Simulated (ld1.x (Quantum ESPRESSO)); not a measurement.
## PBE ultrasoft dataset for Co (Z = 27), scalar-relativistic all-electron reference.

| Quantity | Value |
| --- | --- |
| Element | cobalt (Co) |
| Generator | ld1.x (Quantum ESPRESSO) 7.5 |
| Type | ultrasoft |
| Functional | PBE |
| Relativity | scalar-relativistic |
| Frozen core | [Ar] |
| Valence charge | 9 |
| Reference configuration | 3d7 4s2 4p0 |
| Partial waves | 4s (bound): rcut 1.70, rcutus 2.00 bohr; 4s channel at 0.05 Ry: rcut 1.70, rcutus 2.00 bohr; 4p (bound, empty): rcut 2.00, rcutus 2.25 bohr; 4p channel at 0.35 Ry: rcut 2.00, rcutus 2.25 bohr; 3d (bound): rcut 1.80, rcutus 1.90 bohr; 3d channel at 0.2 Ry: rcut 1.80, rcutus 1.90 bohr |
| Local potential | all-electron potential smoothed inside 1.85 bohr (lloc = -1) |
| Core correction | Bessel-smoothed model core inside 1.75 bohr |
| Augmentation charge | PSQ, inside the norm-conserving radii |

Q: Does the generator finish with these settings?

A: No. ld1.x (Quantum ESPRESSO) 7.5 stopped with "find_q: problem finding q": no Bessel wave vectors were found that match the logarithmic derivative at the chosen radius.

Cost: the run behind this lasted 0.11 s of wall time on one thread (processor not recorded).
